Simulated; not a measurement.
All-electron atom: Cf+ in [Rn] 5f10 7s1.

All-electron calculation, Dirac Kohn-Sham, BLYP, spin-unpolarised, spherical densities, finite nucleus; open shells fill j = l - 1/2 first; Fermi nuclear charge, rms radius 5.84 fm (estimated from 0.836 A^(1/3) + 0.57 fm). Program: a radial shooting solver on a logarithmic mesh with Libxc functionals.

Energy parts (eV):
total: -900066.01
kinetic: 1142467.78
electron-nucleus: -2359986.65
Hartree: 332161.91
exchange-correlation: -14709.06

Orbitals (lengths in bohr, moments of r in powers of bohr; r(max) is where P^2 peaks):
| orbital | occ. | eigenvalue (eV) | r(max) | <1/r> | <r^4> | <r> |
|---|---|---|---|---|---|---|
| 1s1/2 | 2 | -135123.3 | 0.007213 | 137.8 | 1.392e-07 | 0.01240 |
| 2s1/2 | 2 | -25866.82 | 0.04398 | 35.37 | 0.00001824 | 0.05116 |
| 2p1/2 | 2 | -25034.72 | 0.03075 | 35.41 | 0.00001018 | 0.04100 |
| 2p3/2 | 4 | -19767.69 | 0.04049 | 24.53 | 0.00002156 | 0.05208 |
| 3s1/2 | 2 | -6662.921 | 0.1246 | 12.77 | 0.0006474 | 0.1336 |
| 3p1/2 | 2 | -6274.626 | 0.1148 | 12.70 | 0.0005407 | 0.1249 |
| 3p3/2 | 4 | -5041.071 | 0.1340 | 9.809 | 0.0009323 | 0.1448 |
| 3d3/2 | 4 | -4425.891 | 0.1025 | 9.713 | 0.0005800 | 0.1244 |
| 3d5/2 | 6 | -4185.205 | 0.1075 | 9.172 | 0.0006748 | 0.1301 |
| 4s1/2 | 2 | -1761.744 | 0.2764 | 5.481 | 0.01273 | 0.2887 |
| 4p1/2 | 2 | -1581.638 | 0.2716 | 5.377 | 0.01272 | 0.2858 |
| 4p3/2 | 4 | -1249.891 | 0.3081 | 4.387 | 0.02065 | 0.3240 |
| 4d3/2 | 4 | -963.9264 | 0.2949 | 4.213 | 0.02087 | 0.3183 |
| 4d5/2 | 6 | -904.3840 | 0.3050 | 4.022 | 0.02374 | 0.3293 |
| 4f5/2 | 6 | -527.5848 | 0.2556 | 3.778 | 0.02275 | 0.3132 |
| 4f7/2 | 8 | -511.2677 | 0.2600 | 3.706 | 0.02419 | 0.3185 |
| 5s1/2 | 2 | -405.3545 | 0.5648 | 2.478 | 0.2121 | 0.5901 |
| 5p1/2 | 2 | -331.7849 | 0.5770 | 2.368 | 0.2468 | 0.6088 |
| 5p3/2 | 4 | -247.4140 | 0.6504 | 1.990 | 0.4066 | 0.6896 |
| 5d3/2 | 4 | -139.4233 | 0.6915 | 1.770 | 0.6424 | 0.7582 |
| 5d5/2 | 6 | -126.8940 | 0.7148 | 1.694 | 0.7452 | 0.7863 |
| 6s1/2 | 2 | -62.1124 | 1.190 | 1.029 | 5.302 | 1.307 |
| 6p1/2 | 2 | -40.5141 | 1.292 | 0.9089 | 8.775 | 1.462 |
| 6p3/2 | 4 | -27.6334 | 1.510 | 0.7411 | 18.16 | 1.741 |
| 5f5/2 | 6 | -11.0805 | 0.8647 | 1.150 | 7.426 | 1.180 |
| 5f7/2 | 4 | -9.4723 | 0.8833 | 1.109 | 9.518 | 1.230 |
| 7s1/2 | 1 | -9.3984 | 3.117 | 0.3489 | 312.6 | 3.584 |

The highest occupied level is 7s1/2 at -9.398 eV. The electron density at the nucleus is 1.028e+07 e/bohr^3. Summed over all electrons, <r^2> = 69.59 bohr^2, which gives a Langevin (diamagnetic) susceptibility term of -55.1 x 10^-6 cm^3/mol. For comparison, the ionisation energy in NIST's Atomic Spectra Database is 12.0 eV (semi-empirical). In exact Kohn-Sham theory the highest level is minus the ionisation energy, but local and semilocal functionals leave it too shallow, through self-interaction and a potential that decays too fast; potentials with the right tail come closer. The density falls to 0.001 e/bohr^3 at r = 4.43 bohr.

Beside tabulated values, note that spin-unpolarised runs miss the spin-polarisation part of the exchange energy of open shells.

Run time: the run behind this took 0.19 s on one thread (processor not recorded).
